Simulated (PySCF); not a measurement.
H$_{6}$Al$_{2}$O$_{4}$, singlet, at the geometry of the source list; B3LYP5/cc-pVDZ (PySCF).

Here is a job for PySCF.
```python
from pyscf import gto, scf, dft

mol = gto.M(
    atom='''
Al    1.26630000   -0.06190000   -0.02220000
Al   -1.27150000    0.06080000    0.02700000
H    -0.05730000    1.22750000    0.02390000
O     2.01580000   -0.00290000    1.43080000
H     2.37770000    0.03930000    2.30090000
O     1.95360000    0.01740000   -1.50510000
H     2.25900000    0.03590000   -2.39800000
H     0.05300000   -1.22380000   -0.00660000
O    -1.97770000   -0.03540000    1.49980000
H    -2.26760000   -0.07650000    2.39730000
O    -2.01000000    0.01600000   -1.43230000
H    -2.34130000    0.00360000   -2.31550000
''',
    basis='cc-pvdz',
    verbose=4,
)

mf = dft.RKS(mol)
mf.xc = 'b3lyp5'
mf.kernel()
```

Output, abridged:

```
PySCF version 2.14.0

[INPUT] verbose = 4
[INPUT] num. atoms = 12
[INPUT] num. electrons = 64
[INPUT] charge = 0
[INPUT] spin (= nelec alpha-beta = 2S) = 0
[INPUT] symmetry False subgroup None
[INPUT] Mole.unit = angstrom
[INPUT] Symbol           X                Y                Z      unit          X                Y                Z       unit  Magmom
[INPUT]  1 Al     1.266300000000  -0.061900000000  -0.022200000000 AA    2.392960191537  -0.116974047111  -0.041951919965 Bohr   0.0
[INPUT]  2 Al    -1.271500000000   0.060800000000   0.027000000000 AA   -2.402786767384   0.114895348374   0.051022605363 Bohr   0.0
[INPUT]  3 H     -0.057300000000   1.227500000000   0.023900000000 AA   -0.108281306938   2.319638817904   0.045164454377 Bohr   0.0
[INPUT]  4 O      2.015800000000  -0.002900000000   1.430800000000 AA    3.809309921898  -0.005480205761   2.703820139028 Bohr   0.0
[INPUT]  5 H      2.377700000000   0.039300000000   2.300900000000 AA    4.493201806378   0.074266236695   4.348070840012 Bohr   0.0
[INPUT]  6 O      1.953600000000   0.017400000000  -1.505100000000 AA    3.691768956950   0.032881234567  -2.844226790083 Bohr   0.0
[INPUT]  7 H      2.259000000000   0.035900000000  -2.398000000000 AA    4.268891315392   0.067841167872  -4.531563246707 Bohr   0.0
[INPUT]  8 H      0.053000000000  -1.223800000000  -0.006600000000 AA    0.100155484602  -2.312646831243  -0.012472192422 Bohr   0.0
[INPUT]  9 O     -1.977700000000  -0.035400000000   1.499800000000 AA   -3.737311356552  -0.066896304810   2.834211241623 Bohr   0.0
[INPUT] 10 H     -2.267600000000  -0.076500000000   2.397300000000 AA   -4.285142960064  -0.144564048529   4.530240438420 Bohr   0.0
[INPUT] 11 O     -2.010000000000   0.016000000000  -1.432300000000 AA   -3.798349510376   0.030235617993  -2.706654728215 Bohr   0.0
[INPUT] 12 H     -2.341300000000   0.003600000000  -2.315500000000 AA   -4.424415775444   0.006803014048  -4.375660841430 Bohr   0.0

nuclear repulsion = 361.32857280772
number of shells = 48
number of NR pGTOs = 228
number of NR cGTOs = 122
basis = cc-pvdz
ecp = {}

******** <class 'pyscf.dft.rks.RKS'> ********
method = RKS
initial guess = minao
damping factor = 0
level_shift factor = 0
DIIS = <class 'pyscf.scf.diis.CDIIS'>
diis_start_cycle = 1
diis_space = 8
diis_damp = 0
SCF conv_tol = 1e-09
SCF conv_tol_grad = None
SCF max_cycles = 50
direct_scf = True
direct_scf_tol = 1e-13
XC library pyscf.dft.libxc version 7.1.2
    S. Lehtola, C. Steigemann, M. J. T. Oliveira, and M. A. L. Marques,  SoftwareX 7, 1–5 (2018)
XC functionals = b3lyp5
    P. A. M. Dirac,  Math. Proc. Cambridge Philos. Soc. 26, 376 (1930)
    F. Bloch,  Z. Phys. 57, 545 (1929)
    A. D. Becke,  Phys. Rev. A 38, 3098 (1988)
    C. Lee, W. Yang, and R. G. Parr,  Phys. Rev. B 37, 785 (1988)
    B. Miehlich, A. Savin, H. Stoll, and H. Preuss,  Chem. Phys. Lett. 157, 200 (1989)
    S. H. Vosko, L. Wilk, and M. Nusair,  Can. J. Phys. 58, 1200 (1980)
radial grids:
    Treutler-Ahlrichs [JCP 102, 346 (1995); DOI:10.1063/1.469408] (M4) radial grids

becke partition: Becke, JCP 88, 2547 (1988); DOI:10.1063/1.454033
pruning grids: <function nwchem_prune>
grids dens level: 3
symmetrized grids: False
atomic radii adjust function: <function treutler_atomic_radii_adjust>
small_rho_cutoff = 0
Set gradient conv threshold to 3.16228e-05
Initial guess from minao.
tot grids = 153536
init E= -789.832600906266
  HOMO = -0.3471333374483  LUMO = -0.0913692914876769  gap/eV = 6.95969
cycle= 1 E= -788.874335748019  delta_E= 0.958  |g|= 1.61  |ddm|= 2.99
  HOMO = -0.0895996727822501  LUMO = 0.041602143880406  gap/eV = 3.57018
cycle= 2 E= -787.845133418336  delta_E= 1.03  |g|= 2.77  |ddm|=  3.7
  HOMO = -0.266298323751309  LUMO = 0.00231723762884073  gap/eV = 7.30940
cycle= 3 E= -789.347396379944  delta_E= -1.5  |g|= 0.123  |ddm|= 2.76
  HOMO = -0.279045359441044  LUMO = -0.00522166221104303  gap/eV = 7.45112
cycle= 4 E= -789.35121432542  delta_E= -0.00382  |g|= 0.0322  |ddm|= 0.147
  HOMO = -0.274078461208368  LUMO = -0.000373791565515091  gap/eV = 7.44788
cycle= 5 E= -789.351481267321  delta_E= -0.000267  |g|= 0.00332  |ddm|= 0.0406
  HOMO = -0.274083708000554  LUMO = -0.000515401465797982  gap/eV = 7.44417
cycle= 6 E= -789.351483023509  delta_E= -1.76e-06  |g|= 0.00208  |ddm|= 0.00426
  HOMO = -0.274110556780465  LUMO = -0.000530204050487537  gap/eV = 7.44450
cycle= 7 E= -789.351483777058  delta_E= -7.54e-07  |g|= 0.000451  |ddm|= 0.00172
  HOMO = -0.27413355990356  LUMO = -0.000531462302931995  gap/eV = 7.44509
cycle= 8 E= -789.351483817162  delta_E= -4.01e-08  |g|= 3.94e-05  |ddm|= 0.000363
  HOMO = -0.274134519959249  LUMO = -0.000532237042504491  gap/eV = 7.44510
cycle= 9 E= -789.3514838173  delta_E= -1.38e-10  |g|= 3.1e-05  |ddm|= 4.92e-05
  HOMO = -0.274134623364502  LUMO = -0.000532547855005561  gap/eV = 7.44509
Extra cycle  E= -789.351483816977  delta_E= 3.23e-10  |g|= 5.21e-05  |ddm|= 5.66e-05
converged SCF energy = -789.351483816977
```
